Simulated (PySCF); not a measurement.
PySCF input (PW6B95/def2-TZVPD):

```python
from pyscf import gto, scf, dft

mol = gto.M(
    atom='''
    C    -1.83513394   -0.27266269   -0.07148637
    C    -0.50767398   -0.24131229   -0.09446423
    C     0.77801518   -0.41262500   -0.20752340
    F     1.58085921    0.68112272    0.26249959
    H    -2.44293939    0.09261690   -0.90007429
    H    -2.39603706   -0.66312145    0.77842201
    ''',
    basis='def2-tzvpd',
    charge=-1,
    spin=0,
    verbose=4,
)

mf = dft.RKS(mol, xc='pw6b95').density_fit(auxbasis='def2-universal-jkfit')
mf.grids.level = 3
mf.conv_tol = 1e-9
mf.max_cycle = 100
mf.max_memory = 1500
mf.kernel()
if not mf.converged:
    mf = mf.newton()
    mf.kernel(mf.make_rdm1())
mf.analyze()
```

End of the output:

```
Extra cycle  E= -215.610042645749  delta_E=    0  |g|= 5.25e-06  |ddm|= 5.77e-05
converged SCF energy = -215.610042645749
**** SCF Summaries ****
Total Energy =                        -215.610042645748706
Nuclear Repulsion Energy =              89.793670492500681
One-electron Energy =                 -478.800534246775385
Two-electron Energy =                  173.396821108525984
Two-electron Coulomb Energy =          201.275658431770921
DFT Exchange-Correlation Energy =      -27.878837323244944
HOMO-LUMO gap [eV] =                     4.329426881502854
**** MO energy ****
MO #1   energy= -24.6434808669163  occ= 2
MO #2   energy= -10.1113449664387  occ= 2
MO #3   energy= -10.1013924650034  occ= 2
MO #4   energy= -10.0814775833337  occ= 2
MO #5   energy= -0.999720628661816 occ= 2
MO #6   energy= -0.590540593278227 occ= 2
MO #7   energy= -0.489558621635425 occ= 2
MO #8   energy= -0.335916645038651 occ= 2
MO #9   energy= -0.281308385222169 occ= 2
MO #10  energy= -0.264680878979185 occ= 2
MO #11  energy= -0.237522036448153 occ= 2
MO #12  energy= -0.235262500899022 occ= 2
MO #13  energy= -0.106801115052392 occ= 2
MO #14  energy= -0.0445411791194665 occ= 2
MO #15  energy= -0.0106682270400285 occ= 2
MO #16  energy= 0.148435277585601  occ= 0
MO #17  energy= 0.167454623243711  occ= 0
MO #18  energy= 0.204566584130948  occ= 0
MO #19  energy= 0.210853273761164  occ= 0
MO #20  energy= 0.215129623696451  occ= 0
MO #21  energy= 0.233043491104026  occ= 0
MO #22  energy= 0.242722850386348  occ= 0
MO #23  energy= 0.26021053542424   occ= 0
MO #24  energy= 0.263722405180477  occ= 0
MO #25  energy= 0.284467919669597  occ= 0
MO #26  energy= 0.303228137882094  occ= 0
MO #27  energy= 0.324421063935123  occ= 0
MO #28  energy= 0.333828885371577  occ= 0
MO #29  energy= 0.357272431176485  occ= 0
MO #30  energy= 0.362296915057018  occ= 0
MO #31  energy= 0.368027582709151  occ= 0
MO #32  energy= 0.385986533378786  occ= 0
MO #33  energy= 0.392090984078725  occ= 0
MO #34  energy= 0.41843522034226   occ= 0
MO #35  energy= 0.434286047276201  occ= 0
MO #36  energy= 0.438833577919318  occ= 0
MO #37  energy= 0.447480059448589  occ= 0
MO #38  energy= 0.459710952080558  occ= 0
MO #39  energy= 0.474430630577399  occ= 0
MO #40  energy= 0.490181255118974  occ= 0
MO #41  energy= 0.49603297304337   occ= 0
MO #42  energy= 0.505436838560876  occ= 0
MO #43  energy= 0.511885945750043  occ= 0
MO #44  energy= 0.531335669593867  occ= 0
MO #45  energy= 0.568150141775766  occ= 0
MO #46  energy= 0.581030248419861  occ= 0
MO #47  energy= 0.595155127384336  occ= 0
MO #48  energy= 0.596591704078771  occ= 0
MO #49  energy= 0.611098805867733  occ= 0
MO #50  energy= 0.622427391698094  occ= 0
MO #51  energy= 0.633074946546135  occ= 0
MO #52  energy= 0.655893289588842  occ= 0
MO #53  energy= 0.674081382596407  occ= 0
MO #54  energy= 0.714743575341295  occ= 0
MO #55  energy= 0.741198539955969  occ= 0
MO #56  energy= 0.762548024057022  occ= 0
MO #57  energy= 0.769696574446082  occ= 0
MO #58  energy= 0.801533145209161  occ= 0
MO #59  energy= 0.815613611643062  occ= 0
MO #60  energy= 0.826920903532928  occ= 0
MO #61  energy= 0.831492384836387  occ= 0
MO #62  energy= 0.862199299342163  occ= 0
MO #63  energy= 0.869208290805678  occ= 0
MO #64  energy= 0.880372218234811  occ= 0
MO #65  energy= 0.915038093096238  occ= 0
MO #66  energy= 0.918163706288213  occ= 0
MO #67  energy= 0.960598126686224  occ= 0
MO #68  energy= 0.963666111950575  occ= 0
MO #69  energy= 1.00370988468178   occ= 0
MO #70  energy= 1.06817493309555   occ= 0
MO #71  energy= 1.07100968348576   occ= 0
MO #72  energy= 1.0812190514068    occ= 0
MO #73  energy= 1.15704504986128   occ= 0
MO #74  energy= 1.18707316111963   occ= 0
MO #75  energy= 1.19376254973457   occ= 0
MO #76  energy= 1.21853807209273   occ= 0
MO #77  energy= 1.25894746596276   occ= 0
MO #78  energy= 1.31267703919977   occ= 0
MO #79  energy= 1.3460027486219    occ= 0
MO #80  energy= 1.36339049058588   occ= 0
MO #81  energy= 1.39447170368948   occ= 0
MO #82  energy= 1.44078912870065   occ= 0
MO #83  energy= 1.51054163546034   occ= 0
MO #84  energy= 1.57214992317098   occ= 0
MO #85  energy= 1.59477236689099   occ= 0
MO #86  energy= 1.66515278310727   occ= 0
MO #87  energy= 1.71263400698416   occ= 0
MO #88  energy= 1.81091515730741   occ= 0
MO #89  energy= 1.83923834484577   occ= 0
MO #90  energy= 1.86868959937324   occ= 0
MO #91  energy= 1.93179642712865   occ= 0
MO #92  energy= 1.97876207718884   occ= 0
MO #93  energy= 2.01749686170821   occ= 0
MO #94  energy= 2.06794626601502   occ= 0
MO #95  energy= 2.06954344966364   occ= 0
MO #96  energy= 2.09759475222155   occ= 0
MO #97  energy= 2.15395278502829   occ= 0
MO #98  energy= 2.15595974013148   occ= 0
MO #99  energy= 2.22243064711933   occ= 0
MO #100 energy= 2.36340535061002   occ= 0
MO #101 energy= 2.39406209076122   occ= 0
MO #102 energy= 2.40546687679141   occ= 0
MO #103 energy= 2.46439086929214   occ= 0
MO #104 energy= 2.50570977498828   occ= 0
MO #105 energy= 2.53856719250513   occ= 0
MO #106 energy= 2.6007784028119    occ= 0
MO #107 energy= 2.65022974743474   occ= 0
[...]
```
